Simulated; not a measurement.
The numbers below are computed, except where a source is named.
Species: Mc. Configuration: [Rn] 5f14 6d10 7s2 7p3 (a chosen configuration; the ground configuration is not known).

Level of theory: scalar-relativistic Kohn-Sham, OLYP, spin-polarised, spherical densities, point nucleus; open shells are filled with parallel spins first (spin-orbit coupling, left out, can overturn this in heavy ions) (a radial shooting solver on a logarithmic mesh with Libxc functionals).

Energy parts (Ry):
total: -101344.4471
kinetic: 141514.0396
electron-nucleus: -276950.2383
Hartree: 35566.0104
exchange-correlation: -1474.2588

Orbitals (lengths in bohr, moments of r in powers of bohr):
orbital  occ.  eigenvalue (Ry)       <r>      <r^4>      <r^2>
1s up       1        -15373.85  0.009177  5.030e-08  0.0001247
1s down     1        -15373.85  0.009177  5.030e-08  0.0001247
2s up       1        -3177.650   0.03870  5.999e-06   0.001811
2s down     1        -3177.650   0.03870  5.999e-06   0.001811
2p up       3        -2309.271   0.04013  8.054e-06   0.001989
2p down     3        -2309.270   0.04013  8.054e-06   0.001989
3s up       1        -857.0442    0.1017  0.0002169    0.01192
3s down     1        -857.0432    0.1017  0.0002169    0.01192
3p up       3        -626.9599    0.1132  0.0003485    0.01491
3p down     3        -626.9589    0.1132  0.0003485    0.01491
3d up       5        -500.9788    0.1048  0.0002844    0.01281
3d down     5        -500.9780    0.1048  0.0002844    0.01281
4s up       1        -248.5961    0.2171   0.004043    0.05326
4s down     1        -248.5950    0.2171   0.004043    0.05326
4p up       3        -174.5143    0.2478   0.007017    0.06976
4p down     3        -174.5131    0.2478   0.007017    0.06976
4d up       5        -126.6456    0.2562   0.008554    0.07535
4d down     5        -126.6443    0.2562   0.008554    0.07535
4f up       7        -83.20746    0.2423   0.007626    0.06758
4f down     7        -83.20624    0.2423   0.007626    0.06758
5s up       1        -66.66148    0.4263    0.05716     0.2033
5s down     1        -66.65922    0.4263    0.05716     0.2033
5p up       3        -41.88865    0.5003     0.1104     0.2807
5p down     3        -41.88652    0.5003     0.1104     0.2807
5d up       5        -24.25444    0.5620     0.1855     0.3573
5d down     5        -24.25161    0.5620     0.1855     0.3573
5f up       7         -8.24307    0.6550     0.3994     0.4961
5f down     7         -8.23933    0.6550     0.3994     0.4961
6s up       1        -13.20808    0.8547     0.9180     0.8129
6s down     1        -13.20237    0.8549     0.9188     0.8133
6p up       3         -6.30181     1.076      2.399      1.294
6p down     3         -6.30074     1.076      2.386      1.293
6d up       5         -1.58586     1.474      10.11      2.490
6d down     5         -1.56650     1.455      9.387      2.415
7s up       1         -1.39920     2.047      33.20      4.707
7s down     1         -1.31724     2.013      31.77      4.567
7p up       3         -0.33243     3.219      240.6      11.91
7p down     0         -0.23397     3.495      350.5      14.20

The highest occupied level is 7p up at -4.523 eV. Summed over all electrons, <r^2> = 94.00 bohr^2, which gives a Langevin (diamagnetic) susceptibility term of -74.5 x 10^-6 cm^3/mol. The density falls to 0.001 e/bohr^3 at r = 4.85 bohr. Spin moment in Bohr magnetons: 3.

Cost: the calculation behind this took 0.49 s of wall time on one thread (processor not recorded).
